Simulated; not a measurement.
BMe2(SiH3) (C₂H₉BSi). Total charge 0; triplet. Geometry PBE-D4/def2-SVP, that of the neutral singlet; atoms count from 1.

```
atom   x (Å)   y (Å)   z (Å)
  B1  -0.005   0.074   0.180
  C2   0.128  -0.736   1.517
  H3   0.343  -0.125   2.419
  H4   0.812  -1.608   1.473
  H5  -0.888  -1.179   1.671
  C6  -0.224   1.629   0.191
  H7   0.817   2.042   0.186
  H8  -0.694   2.017   1.120
  H9  -0.724   2.063  -0.697
Si10   0.095  -0.873  -1.627
 H11  -1.221  -0.743  -2.360
 H12   0.429  -2.344  -1.558
 H13   1.131  -0.217  -2.513
```

At PBE0-D4/def2-TZVP a singlet of charge 0 lies 3.79 eV below the triplet at the same geometry.

Question: Estimate the Mulliken populations from the PBE0/def2-TZVP orbitals of the program.

Answer: 
```
atom  charge (e)  spin (α − β)
  B1       -0.09          1.11
  C2       -0.44          0.01
  H3        0.15          0.05
  H4        0.14          0.01
  H5        0.15          0.03
  C6       -0.44          0.03
  H7        0.15          0.03
  H8        0.15          0.04
  H9        0.13          0.01
Si10        0.10          0.50
 H11        0.00          0.07
 H12        0.00          0.02
 H13        0.00          0.07
```
Mulliken values and Mayer orders depend strongly on the basis.

Question: Where does the spin sit?

Answer: Summed by element: B 1.11, C 0.04, H 0.34, Si 0.50, of 2 unpaired in all. Largest on single atoms: B1 1.11, Si10 0.50, H11 0.07.

Question: And the Mayer bond orders between bonded heavy atoms (over 0.3)?

Answer: B1–C2 1.02 (1.57 Å); B1–C6 1.01 (1.57 Å); B1–Si10 0.85 (2.04 Å).
